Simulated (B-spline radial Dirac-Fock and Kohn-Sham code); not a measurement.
## X-ray lines that fill the L3 vacancy in At⁵⁺

System: At⁵⁺ in the configuration [Xe] 4f14 5d10 6s2, inside a Watson sphere of charge -5 and radius 3 Å (a model of the Madelung potential; inside it an electron's potential energy is raised by 24.0 eV).

Input of the calculation (task.json; shells as n, l, electrons):

```json
{"items": [{
  "Z": 85,
  "q": 5,
  "cfg": [[1, 0, 2], [2, 0, 2], [2, 1, 6], [3, 0, 2], [3, 1, 6], [3, 2, 10], [4, 0, 2], [4, 1, 6], [4, 2, 10], [4, 3, 14], [5, 0, 2], [5, 1, 6], [5, 2, 10], [6, 0, 2]],
  "A": 210,
  "rrms": 5.5391,
  "watson": [-5, 3.0],
  "do": ["binding", "quiet", "decay"],
  "holes": ["K", "L1", "L2", "L3", "M1", "M2", "M3", "M4", "M5", "N1", "N2", "N3", "N4", "N5", "N6", "N7"]
}]}
```

Run with: `python xray_run.py task.json out`

Calculated with a radial atomic solver, using one-electron (LDA, Dirac) transition rates at Dirac-Fock energies.

```
 line  multipole  energy (eV)  width (meV)  share (%)
L3-M1         E1       9887.6          101       4.13
L3-M2         E2      10206.2         1.23     0.0501
L3-M3         E2      10791.3         1.11     0.0453
L3-M4         E1      11303.9          193       7.86
L3-M5         E1      11425.0         1700       69.1
L3-N1         E1      13161.9         25.5       1.04
L3-N4         E1      13676.3         36.6       1.49
L3-N5         E1      13703.7          332       13.5
L3-N7         E2      14008.1         1.95     0.0794
L3-O1         E1      14009.5         5.93      0.242
L3-O4         E1      14168.7         5.68      0.231
L3-O5         E1      14172.7         51.4       2.09
L3-P1         E1      14201.3         1.21     0.0494
```

The listed lines hold 100.0 % of the radiative rate. The radiative width is 2.46 eV in the length form and 2.49 eV in the velocity form; the two differ because the transition energies are not eigenvalue differences of the potential that gave the orbitals.
